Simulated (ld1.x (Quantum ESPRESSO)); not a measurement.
# Varying the PAW potential for Ra

Base potential:

- Element: Ra
- Generator: ld1.x (Quantum ESPRESSO) 7.5
- Type: PAW
- Functional: Wu–Cohen
- Relativity: scalar-relativistic
- Frozen core: [Xe] 4f14 5d10
- Valence charge: 10
- Reference configuration: 6s2 6p6 6d0.5 7s1.5 7p0
- Partial waves: 6s (bound): rcut 2.40, rcutus 2.60 bohr; 7s (bound): rcut 2.40, rcutus 2.60 bohr; 6p (bound): rcut 3.40, rcutus 3.65 bohr; 7p (bound, empty): rcut 3.40, rcutus 3.65 bohr; 6d (bound): rcut 3.50, rcutus 4.55 bohr; 6d channel at 1.7 Ry: rcut 3.50, rcutus 4.55 bohr
- Local potential: all-electron potential smoothed inside 4.00 bohr (lloc = -1)
- Core correction: Bessel-smoothed model core inside 1.25 bohr
- Augmentation charge: PSQ, inside the norm-conserving radii

All-electron outer shells of the reference configuration (Wu–Cohen, scalar-relativistic, ld1.x):

```csv
shell,level (eV),outermost node (bohr),outermost maximum (bohr)
5p,-159.31,0.43,0.77
5d,-68.90,0.46,0.88
6s,-34.74,0.86,1.51
6p,-16.35,0.98,1.84
7s,-3.20,2.00,4.10
6d,-1.20,1.22,3.03
7p,-0.94,2.57,5.74
```

Cutoffs, loose and tight: the cutoffs (Ry, on a coarse ladder) from which the occupation-weighted sum of valence levels, in a spherical-Bessel basis at the reference potential, stays within 10 and 1 mRy of its value at 400 Ry. They do not see the model core or the augmentation charge, which bear on the density cutoff. Test errors are all-electron minus pseudo excitation energies from the reference, over the configurations 6s2 6p6 6d0 7s2 7p0; 6s2 6p6 6d0 7s1 7p0; 6s2 6p6 6d0 7s0 7p0; 6s1 6p6 6d0 7s2 7p0; 6s2 6p6 6d0 7s1.5 7p0; 6s2 6p6 6d0 7s0 7p1; 6s2 6p6 6d1 7s1 7p0. A dash means not determined; rows that change the core or the reference have their own tests. The largest error is taken over the tests solved by every variant that gives reliable tests at all: 6s2 6p6 6d0 7s0 7p0; 6s2 6p6 6d0 7s1 7p0; 6s2 6p6 6d0 7s2 7p0.

Cutoffs are not given where the Bessel-basis levels miss the radial ones by over 6 mRy, ghosts where they miss by over 20 mRy; a channel whose overlap is not positive is not tested.

A file whose overlap is not positive is unfit for use, and its test errors describe a broken file.

| change | outcome | cutoff, loose | cutoff, tight | bound ghosts | largest test error (meV) |
| --- | --- | --- | --- | --- | --- |
| base | generated | 10 Ry | 15 Ry | none | +1.6 |
| type TM; waves now 6p (bound): rc 3.65 bohr; 6d (bound): rc 4.55 bohr; 6s (bound): rc 2.60 bohr; local potential the s channel | failed: the pseudo-atom did not reach self-consistency | – | – | – | – |
| wave 6d channel at 1.7 Ry: rcut 3.50, rcutus 4.55 bohr becomes 6d channel at -0.05 Ry: rcut 3.50, rcutus 4.55 bohr | generated | 10 Ry | 15 Ry | none | +1.6 |
| local potential all-electron potential smoothed inside 3.72 bohr (lloc = -1) | generated | 8 Ry | 15 Ry | none | +2.1 |
| functional PBEsol | generated | 10 Ry | 15 Ry | none | +1.4 |
| local potential all-electron potential smoothed inside 2.65 bohr (lloc = -2) | generated, overlap not positive | – | – | not determined (overlap not positive) | test run stopped at test 1 of 7 (negative rho) |

Task: What comes out with this change to the base: waves 6s (bound): rcut 1.52, rcutus 1.62 bohr; 7s (bound): rcut 1.52, rcutus 1.62 bohr?

Result: outcome: generated; cutoff, loose: 18 Ry; cutoff, tight: 35 Ry; bound ghosts: none; largest test error (meV): -1.6.

Task: What comes out with this change to the base: augmentation BESSEL, radius 2.25 bohr?

Result: outcome: generated; cutoff, loose: 10 Ry; cutoff, tight: 15 Ry; bound ghosts: none; largest test error (meV): +3.8.

Run times: 8 timed runs behind this (1 unconverged or failed) lasted 1.7 to 3 s of wall time each (median 2.2 s), on one thread (processor not recorded).
